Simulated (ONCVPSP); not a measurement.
**Scattering properties, ONCV potential for radium**

Ra, optimised norm-conserving Vanderbilt (ONCV), made with ONCVPSP 4.0.1 (PBEsol, scalar-relativistic). Core [Xe] 4f14 5d10, reference 6s2 6p6 7s1.75 7p0.25. Waves: 6s+7s: rc 2.60 bohr, ncon 3, nbas 8, qcut 4.5 1/bohr, 2 projectors; 6p+7p: rc 4.00 bohr, ncon 5, nbas 8, qcut 4.1 1/bohr, 3 projectors, debl 1.4 Ha; d scattering state at 0.4 Ha: rc 3.50 bohr, ncon 4, nbas 8, qcut 3.1 1/bohr, 2 projectors, debl 2.4 Ha. Local part: polynomial inside 2.50 bohr (lpopt 5, dvloc0 4 Ha). Core correction: Teter function, fcfact 3.75, rcfact 1.7.

In the d channel the program set the typed energies aside and used 0.050, 2.450 Ha.

The phase is arctan(r·R′/R) of the radial function R(r), unwrapped; energies in Ha, scanned from -3 to 5 Ha. A pole is an energy at which the radial function vanishes at the test radius. The pseudo phase is shifted by a multiple of π to meet the all-electron one at the reference energy, and phase errors are pseudo minus all-electron; the curves can meet again beyond the range given. Levels narrower than the energy grid can be missing from the lists of poles. Where the grid stepped over a known ghost or core level, its pole and its step of π were put in at the level’s energy.

```
channel  radius (bohr)  reference energy (Ha)  poles, all-electron      poles, pseudo  unbroken range about the reference energy with phases within 0.05 rad  phase error 1 Ha above the reference energy (rad)
      s           2.63                  -0.13          -1.09, 2.88  -1.09, 2.59, 4.62                                                              below 2.9                                             -0.009
      p           4.05                  -0.04    -0.59, 0.90, 3.12  -0.59, 0.90, 3.13                                                              below 4.2                                             +0.000
      d           3.55                   0.05    -2.56, 0.34, 2.47         0.34, 2.47                                                            -2.6 to 1.1                                             -0.038
```

Phases in the p channel:

| E (Ha) | all-electron | pseudo |
| --- | --- | --- |
| -2.98 | 1.454 | 1.454 |
| -2.76 | 1.448 | 1.448 |
| -2.54 | 1.442 | 1.442 |
| -2.32 | 1.434 | 1.434 |
| -2.10 | 1.425 | 1.425 |
| -1.88 | 1.414 | 1.414 |
| -1.66 | 1.400 | 1.400 |
| -1.44 | 1.381 | 1.381 |
| -1.22 | 1.355 | 1.355 |
| -1.00 | 1.309 | 1.309 |
| -0.78 | 1.172 | 1.172 |
| -0.56 | -1.674 | -1.674 |
| -0.34 | -1.911 | -1.911 |
| -0.12 | -2.235 | -2.235 |
| 0.10 | -3.486 | -3.486 |
| 0.32 | -4.352 | -4.352 |
| 0.54 | -4.569 | -4.569 |
| 0.76 | -4.668 | -4.668 |
| 0.98 | -4.736 | -4.736 |
| 1.20 | -4.803 | -4.803 |
| 1.42 | -4.900 | -4.900 |
| 1.64 | -5.159 | -5.159 |
| 1.86 | -6.762 | -6.758 |
| 2.08 | -7.552 | -7.551 |
| 2.30 | -7.702 | -7.701 |
| 2.52 | -7.767 | -7.766 |
| 2.74 | -7.806 | -7.805 |
| 2.96 | -7.836 | -7.835 |
| 3.18 | -7.861 | -7.859 |
| 3.40 | -7.887 | -7.884 |
| 3.62 | -7.916 | -7.912 |
| 3.84 | -7.958 | -7.949 |
| 4.06 | -8.033 | -8.011 |
| 4.28 | -8.256 | -8.163 |
| 4.50 | -9.900 | -9.116 |
| 4.72 | -10.710 | -10.608 |
| 4.94 | -10.846 | -10.814 |

The ONCVPSP run behind this took 8 s of wall time on one thread (processor not recorded).
